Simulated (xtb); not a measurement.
HCl4Si2, charge +1, singlet, at a GFN2-xTB geometry (a state made from the parent by changing its charge); GFN2-xTB (xtb 6.7.1).

Here is a job for xtb.
```
$ xtb mol.xyz --gfn 2 --chrg 1 --acc 1000 --json

# file mol.xyz
7

Cl     1.90058336    -1.96485343    -0.55721333
Si     1.06146558    -0.22732936    -0.20031805
Cl     2.28984178     1.20640852     0.33048083
Si    -1.33409004     0.01849011    -0.38242684
Cl    -2.13906946    -1.00200039     1.12123920
Cl    -1.73071141     1.96538221    -0.31527312
H     -1.63421017    -0.56017836    -1.68854230
```

It wrote (shortened):

```
   ID    Z sym.   atoms
    1   17 Cl     1, 3, 5, 6
    2   14 Si     2, 4
    3    1 H      7

           -------------------------------------------------
          |                Calculation Setup                |
           -------------------------------------------------

           -------------------------------------------------
          |                 G F N 2 - x T B                 |
           -------------------------------------------------

          ...................................................
          :                      SETUP                      :
          :.................................................:
          :  # basis functions                  61          :
          :  # atomic orbitals                  55          :
          :  # shells                           19          :
          :  # electrons                        36          :
          :  max. iterations                   250          :
          :  Hamiltonian                  GFN2-xTB          :
          :  restarted?                      false          :
          :  GBSA solvation                  false          :
          :  PC potential                    false          :
          :  electronic temp.          300.0000000     K    :
          :  accuracy                 1000.0000000          :
          :  -> integral cutoff          0.2000000E+02      :
          :  -> integral neglect         0.1000000E-04      :
          :  -> SCF convergence          0.1000000E-02 Eh   :
          :  -> wf. convergence          0.1000000E+00 e    :
          :  Broyden damping             0.4000000          :
          :  net charge                          1          :
          :  unpaired electrons                  0          :
          ...................................................

 iter      E             dE          RMSdq      gap      omega  full diag
   1    -21.8923208 -0.218923E+02  0.110E+01    3.42       0.0  T
   2    -21.9387019 -0.463811E-01  0.859E+00    2.89       1.0  T
   3    -21.9365403  0.216159E-02  0.365E+00    3.05       1.0  T
   4    -21.9425867 -0.604637E-02  0.214E+00    2.45       1.0  T
   5    -21.9355376  0.704908E-02  0.203E+00    3.18       1.0  T
   6    -21.9477312 -0.121936E-01  0.120E+00    3.00       1.0  T
   7    -21.9506978 -0.296659E-02  0.862E-01    2.97       1.0  T
   8    -21.9532022 -0.250448E-02  0.971E-02    2.83       1.0  T
   9    -21.9530901  0.112110E-03  0.189E-01    2.81       1.0  T
  10    -21.9532362 -0.146073E-03  0.249E-02    2.84       1.5  T

   *** convergence criteria satisfied after 10 iterations ***

         :::::::::::::::::::::::::::::::::::::::::::::::::::::
         ::                     SUMMARY                     ::
         :::::::::::::::::::::::::::::::::::::::::::::::::::::
         :: total energy             -21.901521088882 Eh    ::
         :: gradient norm              0.000133486464 Eh/a0 ::
         :: HOMO-LUMO gap              2.836559772145 eV    ::
         ::.................................................::
         :: SCC energy               -21.953216953257 Eh    ::
         :: -> isotropic ES            0.121869511591 Eh    ::
         :: -> anisotropic ES         -0.015587928265 Eh    ::
         :: -> anisotropic XC         -0.017083998074 Eh    ::
         :: -> dispersion             -0.008968440119 Eh    ::
         :: repulsion energy           0.051695864375 Eh    ::
         :: add. restraining           0.000000000000 Eh    ::
         :: total charge               1.000000000000 e     ::
         :::::::::::::::::::::::::::::::::::::::::::::::::::::

           -------------------------------------------------
          |                Property Printout                |
           -------------------------------------------------

    * Orbital Energies and Occupations

         #    Occupation            Energy/Eh            Energy/eV
      -------------------------------------------------------------
         1        2.0000           -1.2493315             -33.9960
       ...           ...                  ...                  ...
         6        2.0000           -0.8089943             -22.0139
         7        2.0000           -0.6755652             -18.3831
         8        2.0000           -0.6571546             -17.8821
         9        2.0000           -0.6492481             -17.6669
        10        2.0000           -0.6351618             -17.2836
        11        2.0000           -0.6340697             -17.2539
        12        2.0000           -0.6322650             -17.2048
        13        2.0000           -0.6266992             -17.0534
        14        2.0000           -0.6172704             -16.7968
        15        2.0000           -0.5977378             -16.2653
        16        2.0000           -0.5939753             -16.1629
        17        2.0000           -0.5888734             -16.0241
        18        2.0000           -0.5773817             -15.7114 (HOMO)
        19                         -0.4731401             -12.8748 (LUMO)
        20                         -0.4019475             -10.9375
        21                         -0.3910650             -10.6414
        22                         -0.3503739              -9.5342
        23                         -0.3304583              -8.9922
        24                         -0.3139656              -8.5434
        25                         -0.2894467              -7.8762
        26                         -0.2539158              -6.9094
        27                         -0.2285455              -6.2190
        28                         -0.2062408              -5.6121
        29                         -0.1878478              -5.1116
       ...                                ...                  ...
        55                          0.8969214              24.4065
      -------------------------------------------------------------
                  HL-Gap            0.1042417 Eh            2.8366 eV
             Fermi-level           -0.5252609 Eh          -14.2931 eV

     #   Z          covCN         q      C6AA      α(0)
     1  17 Cl       0.809     0.070    97.014    15.068
     2  14 Si       2.509     0.504   175.376    29.016
     3  17 Cl       0.809     0.085    96.588    15.034
     4  14 Si       3.426     0.456   105.790    20.132
     5  17 Cl       0.808    -0.074   101.340    15.400
     6  17 Cl       0.808    -0.078   101.476    15.410
     7   1 H        0.919     0.036     2.502     2.474

 Mol. C6AA /au·bohr⁶  :       4134.751208
 Mol. C8AA /au·bohr⁸  :     208783.937603
 Mol. α(0) /au        :        112.532852

Wiberg/Mayer (AO) data.
largest (>0.10) Wiberg bond orders for each atom

 ---------------------------------------------------------------------------
     #   Z sym  total        # sym  WBO       # sym  WBO       # sym  WBO
 ---------------------------------------------------------------------------
     1  17 Cl   1.660 --     2 Si   1.519
     2  14 Si   3.834 --     3 Cl   1.530     1 Cl   1.519     4 Si   0.668
     3  17 Cl   1.687 --     2 Si   1.530
     4  14 Si   4.242 --     5 Cl   1.311     6 Cl   1.297     7 H    0.852
                             2 Si   0.668
     5  17 Cl   1.456 --     4 Si   1.311
     6  17 Cl   1.442 --     4 Si   1.297
     7   1 H    0.999 --     4 Si   0.852
 ---------------------------------------------------------------------------

Topologies differ in total number of bonds
Writing topology from bond orders to xtbtopo.mol

molecular dipole:
                 x           y           z       tot (Debye)
 q only:        0.921      -0.457      -0.766
   full:        0.791      -0.306      -0.406       2.391
molecular quadrupole (traceless):
                xx          xy          yy          xz          yz          zz
 q only:        5.413      -0.108      -2.877       1.869       1.583      -2.535
  q+dip:        8.662      -1.370      -1.948       0.281       1.900      -6.714
   full:        8.554      -1.544      -3.184      -0.166       0.645      -5.370

           -------------------------------------------------
          | TOTAL ENERGY              -21.901521088882 Eh   |
          | GRADIENT NORM               0.000133486464 Eh/α |
          | HOMO-LUMO GAP               2.836559772145 eV   |
           -------------------------------------------------

normal termination of xtb
```
